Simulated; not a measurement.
Species: Md65+. Configuration: [Kr].

Method: Dirac Kohn-Sham, LDA (Slater exchange, Perdew-Wang correlation), spin-unpolarised, spherical densities, finite nucleus; Fermi nuclear charge, rms radius 5.89 fm (estimated from 0.836 A^(1/3) + 0.57 fm); computed with a radial shooting solver on a logarithmic mesh with Libxc functionals.

Energy parts (eV):
part                       energy
total                  -874924.91
kinetic                1161476.45
electron-nucleus      -2169836.84
Hartree                 143971.87
exchange-correlation    -10536.39

Orbitals (lengths in bohr, moments of r in powers of bohr; <r^-3> diverges for s and p1/2):
orbital,occ.,eigenvalue (eV),<r^2>,<r^-3>
1s1/2,2,-149723.1,0.0001992,-
2s1/2,2,-32265.86,0.002878,-
2p1/2,2,-31410.84,0.001931,-
2p3/2,4,-25247.21,0.003077,49990
3s1/2,2,-11202.83,0.01825,-
3p1/2,2,-10815.91,0.01614,-
3p3/2,4,-9310.483,0.02167,13480
3d3/2,4,-8722.116,0.01594,2426
3d5/2,6,-8430.537,0.01736,1762
4s1/2,2,-5376.586,0.07154,-
4p1/2,2,-5201.962,0.06892,-
4p3/2,4,-4683.473,0.08515,4875

The highest occupied level is 4p3/2 at -4683.5 eV. For comparison, the ionisation energy in NIST's Atomic Spectra Database is 4720 eV (theoretical). In exact Kohn-Sham theory the highest level is minus the ionisation energy, but local and semilocal functionals leave it too shallow, through self-interaction and a potential that decays too fast; potentials with the right tail come closer.

Time and hardware: the calculation behind this took 0.1 s of wall time on one thread (processor not recorded).
